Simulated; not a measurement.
The numbers below are computed, except where a source is named.
Spin polarisation of the 5f11 shell in neutral einsteinium. Start: [Rn] 5f(up 5.5, down 5.5) 7s2; electrons of 5f are moved from spin down to spin up, other shells keep equal spins. Code: a radial shooting solver on a logarithmic mesh with Libxc functionals. Model: scalar-relativistic Kohn-Sham, r2SCAN, spin-polarised, spherical densities, finite nucleus; meta-GGA in the generalised Kohn-Sham scheme; Fermi nuclear charge, rms radius of each element as measured or else 0.836 A^(1/3) + 0.57 fm.

[
 {"moment (Bohr magnetons)": "0", "E - E(0) (eV)": "0.000", "e(5f up) (eV)": "-4.639", "e(5f down) (eV)": "-4.639", "7s down minus up (eV)": "0.000", "6p down minus up (eV)": "0.000", "6s down minus up (eV)": "0.000"},
 {"moment (Bohr magnetons)": "0.75", "E - E(0) (eV)": "-0.108", "e(5f up) (eV)": "-4.920", "e(5f down) (eV)": "-4.346", "7s down minus up (eV)": "0.033", "6p down minus up (eV)": "0.301", "6s down minus up (eV)": "0.483"},
 {"moment (Bohr magnetons)": "1.5", "E - E(0) (eV)": "-0.431", "e(5f up) (eV)": "-5.189", "e(5f down) (eV)": "-4.041", "7s down minus up (eV)": "0.065", "6p down minus up (eV)": "0.602", "6s down minus up (eV)": "0.966"},
 {"moment (Bohr magnetons)": "2.25", "E - E(0) (eV)": "-0.969", "e(5f up) (eV)": "-5.446", "e(5f down) (eV)": "-3.723", "7s down minus up (eV)": "0.098", "6p down minus up (eV)": "0.904", "6s down minus up (eV)": "1.451"},
 {"moment (Bohr magnetons)": "3", "E - E(0) (eV)": "-1.723", "e(5f up) (eV)": "-5.691", "e(5f down) (eV)": "-3.393", "7s down minus up (eV)": "0.132", "6p down minus up (eV)": "1.207", "6s down minus up (eV)": "1.938"}
]

At moment 3 the spin-polarisation energy is -1.723 eV and the 5f exchange splitting 2.297 eV, that is 0.766 eV per Bohr magneton; E = -I m^2/4 would give I = 0.766 eV.

Cost: 5 timed runs behind this needed 0.33 to 0.54 s of wall time each (median 0.34 s), on one thread (processor not recorded).
